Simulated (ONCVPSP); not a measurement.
## Cutoff test, lutetium (Lu), ONCV

```json
{
 "Element": "lutetium",
 "Generator": "ONCVPSP 4.0.1",
 "Type": "optimised norm-conserving Vanderbilt (ONCV)",
 "Functional": "PBE",
 "Relativity": "fully relativistic",
 "Frozen core": "[Kr] 4d10",
 "Valence charge": "25",
 "Reference configuration": "4f14 5s2 5p6 5d1 6s1.5 (charge +0.5)",
 "Partial waves": "5s+6s: rc 2.15 bohr, ncon 4, nbas 7, qcut 5.1 1/bohr, 2 projectors; 5p: rc 1.95 bohr, ncon 4, nbas 9, qcut 5.7 1/bohr, 3 projectors, debl 1.8 Ha; 5d: rc 2.65 bohr, ncon 4, nbas 9, qcut 7.2 1/bohr, 2 projectors, debl 2.9 Ha; 4f: rc 0.70 bohr, ncon 3, nbas 7, qcut 24.8 1/bohr, 2 projectors, debl 1.5 Ha",
 "Local potential": "polynomial inside 0.55 bohr (lpopt 5, dvloc0 1 Ha)",
 "Core correction": "none"
}
```

Open shells are filled in proportion to 2j + 1.

Question: For each optimised wave give the share of its norm inside rc, the residual kinetic energy above qcut (Ha) and the cutoffs (Ha) for errors of 10, 1, 0.1 and 0.01 mHa per electron.

Answer:

```csv
wave,norm inside rc,residual KE,10 mHa,1 mHa,0.1 mHa,0.01 mHa
5s,0.981,1.3e-05,3.8,6.8,10.8,15.0
6s,0.106,5.0e-05,3.3,8.4,12.0,28.8
5p j=3/2,0.853,1.6e-05,6.6,8.6,10.1,23.4
p projector 2 j=3/2,0.058,2.8e-05,5.7,7.7,13.0,25.5
p projector 3 j=3/2,0.090,2.1e-04,6.8,9.7,17.9,40.8
5p j=1/2,0.904,2.3e-06,8.3,10.6,12.5,14.2
p projector 2 j=1/2,0.063,1.7e-05,6.7,9.1,11.2,22.9
p projector 3 j=1/2,0.103,1.3e-04,7.9,10.1,17.0,37.6
5d j=5/2,0.568,5.6e-10,7.9,11.4,14.5,17.3
d projector 2 j=5/2,0.190,2.4e-09,10.4,13.3,16.0,18.9
5d j=3/2,0.605,6.0e-10,8.3,11.8,15.0,17.7
d projector 2 j=3/2,0.192,3.3e-09,10.7,13.7,16.6,19.4
4f j=7/2,0.582,6.1e-06,217.7,249.0,274.2,296.9
f projector 2 j=7/2,0.035,2.3e-07,174.5,217.3,250.0,275.7
4f j=5/2,0.595,4.6e-06,219.1,250.6,275.6,297.1
f projector 2 j=5/2,0.034,2.4e-07,174.9,217.8,250.6,276.3
```

The occupied waves need 251 Ha and 276 Ha for 1 and 0.1 mHa. Note: ghosts flagged at negative energy: s at -899.7 eV, p3/2 at -321.9 eV, p1/2 at -276.1 eV, d5/2 at -1.87 eV; GHOST(+) flagged for d3/2 at 20.4 eV, s at 42.6 eV. A true bound ghost makes a file unfit for plane-wave use. 1 of 4 tests not solved or not reliable.

Run time: the ONCVPSP run behind this took 8.4 s of wall time on one thread (processor not recorded).
